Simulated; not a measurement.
The calcium ion Ca3+, configuration [Ne] 3s2 3p5. All-electron calculation, non-relativistic Kohn-Sham, revPBE, spin-polarised, spherical densities, point nucleus; open shells are filled with parallel spins first. Program: a radial shooting solver on a logarithmic mesh with Libxc functionals.

X-ray form factor f0, the Fourier transform of the density (f0(0) = 17):

sin(theta)/lambda (1/angstrom),f0 (electrons)
0.05,16.772
0.1,16.124
0.15,15.154
0.2,13.992
0.25,12.771
0.3,11.598
0.4,9.641
0.5,8.289
0.6,7.392
0.8,6.198
1,5.168
1.25,3.967
1.5,3.007
2,1.894

The calculation behind this needed 0.09 s on one thread (processor not recorded).
